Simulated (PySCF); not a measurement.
Isomers of C6H10NOP.

All values: PBE0/pcSseg-1 (PySCF) at GFN2-xTB geometries, gas phase, one conformer each.

Task: Rank by the lowest IAO charge on any atom, highest value first.
A. `[CH:1]#[C:2][P@:3]([CH3:4])(=[NH:5])[CH2:6][C:7]([CH3:8])=[O:9]` with C2–P3–C6–C7 -175°, P3–C6–C7–C8 -93°
B. `[CH2:1]=[CH:2][CH2:3][P:4]([CH2:5][OH:6])[CH2:7][C:8]#[N:9]` with C1–C2–C3–P4 -113°, C2–C3–P4–C5 175°, C3–P4–C5–O6 74°, P4–C5–O6–H 68°, C3–P4–C7–C8 169°
C. `[CH3:1][P:2]([CH3:3])(=[O:4])[n:5]1[cH:6][cH:7][cH:8][cH:9]1` with C1–P2–N5–C6 125°
D. `Cc1coc(N(C)C)p1`
E. `CC1=C(N(C)C)P=CO1`
F. `[CH3:1]/[CH:2]=[CH:3]\[P@H:4](=[O:5])[CH2:6][CH2:7][C:8]#[N:9]` with C2–C3–P4–O5 -167°, C3–P4–C6–C7 180°, P4–C6–C7–C8 69°

Result: D (-0.420 e), E (-0.437 e), B (-0.536 e), C (-0.913 e), F (-0.932 e), A (-0.984 e).

Task: Rank by the highest IAO charge on any atom, highest value first.
A. `[CH2:1]=[CH:2][CH2:3][P:4]([CH2:5][OH:6])[CH2:7][C:8]#[N:9]` with C1–C2–C3–P4 -113°, C2–C3–P4–C5 175°, C3–P4–C5–O6 74°, P4–C5–O6–H 68°, C3–P4–C7–C8 169°
B. `[CH3:1]/[CH:2]=[CH:3]\[P@H:4](=[O:5])[CH2:6][CH2:7][C:8]#[N:9]` with C2–C3–P4–O5 -167°, C3–P4–C6–C7 180°, P4–C6–C7–C8 69°
C. `c1(pc(co1)C)N(C)C`
D. `Cc1ocpc1N(C)C`
E. `[CH3:1][P:2]([CH3:3])(=[O:4])[n:5]1[cH:6][cH:7][cH:8][cH:9]1` with C1–P2–N5–C6 125°

Result: E (+1.647 e), B (+1.410 e), A (+0.486 e), D (+0.223 e), C (+0.168 e).

Task: Rank by HOMO energy, highest first.
A. `[CH3:1]/[CH:2]=[CH:3]\[P@H:4](=[O:5])[CH2:6][CH2:7][C:8]#[N:9]` with C2–C3–P4–O5 -167°, C3–P4–C6–C7 180°, P4–C6–C7–C8 69°
B. `[CH3:1][P:2]([CH3:3])(=[O:4])[n:5]1[cH:6][cH:7][cH:8][cH:9]1` with C1–P2–N5–C6 125°
C. `[CH:1]#[C:2][P@:3]([CH3:4])(=[NH:5])[CH2:6][C:7]([CH3:8])=[O:9]` with C2–P3–C6–C7 -175°, P3–C6–C7–C8 -93°
D. `[CH2:1]=[CH:2][CH2:3][P:4]([CH2:5][OH:6])[CH2:7][C:8]#[N:9]` with C1–C2–C3–P4 -113°, C2–C3–P4–C5 175°, C3–P4–C5–O6 74°, P4–C5–O6–H 68°, C3–P4–C7–C8 169°
E. `CC1=COC(N(C)C)=P1`
F. `CC1=C(N(C)C)P=CO1`

Result: E (-5.25 eV), F (-5.82 eV), B (-6.44 eV), C (-6.88 eV), D (-7.39 eV), A (-7.87 eV).

All values together:

```csv
SMILES,μ (D),HOMO (eV),LUMO (eV),lowest IAO charge (e),highest IAO charge (e),lowest Hirshfeld charge (e),highest Hirshfeld charge (e)
C#C[P@](C)(=N)CC(C)=O,3.07,-6.88,-0.77,-0.984 (N),+1.399 (P),-0.381 (N),+0.424 (P)
Cc1ocpc1N(C)C,1.73,-5.82,-0.62,-0.437 (C),+0.223 (P),-0.120 (C),+0.052 (C/H)
Cc1coc(N(C)C)p1,2.14,-5.25,0.15,-0.420 (C),+0.168 (H),-0.119 (C),+0.064 (C)
C/C=C\[P@H](=O)CCC#N,5.39,-7.87,-0.93,-0.932 (O),+1.410 (P),-0.404 (O),+0.407 (P)
CP(C)(=O)n1cccc1,3.72,-6.44,0.48,-0.913 (O),+1.647 (P),-0.392 (O),+0.488 (P)
C=CCP(CO)CC#N,3.30,-7.39,-0.26,-0.536 (O),+0.486 (P),-0.232 (N),+0.168 (H)
```

Conformers: `[CH:1]#[C:2][P@:3]([CH3:4])(=[NH:5])[CH2:6][C:7]([CH3:8])=[O:9]` with C2–P3–C6–C7 -175°, P3–C6–C7–C8 -93°; `[CH3:1]/[CH:2]=[CH:3]\[P@H:4](=[O:5])[CH2:6][CH2:7][C:8]#[N:9]` with C2–C3–P4–O5 -167°, C3–P4–C6–C7 180°, P4–C6–C7–C8 69°; `[CH3:1][P:2]([CH3:3])(=[O:4])[n:5]1[cH:6][cH:7][cH:8][cH:9]1` with C1–P2–N5–C6 125°; `[CH2:1]=[CH:2][CH2:3][P:4]([CH2:5][OH:6])[CH2:7][C:8]#[N:9]` with C1–C2–C3–P4 -113°, C2–C3–P4–C5 175°, C3–P4–C5–O6 74°, P4–C5–O6–H 68°, C3–P4–C7–C8 169°.

Run times: 6 timed runs behind this (PBE0/pcSseg-1 NMR shielding; inputs of 19 atoms) took 36 s to 1.9 min of wall time each (median 42 s), on one thread of Arm Neoverse V1 or Arm Neoverse V2 (where recorded). Some hosts were shared, so the times are rough.
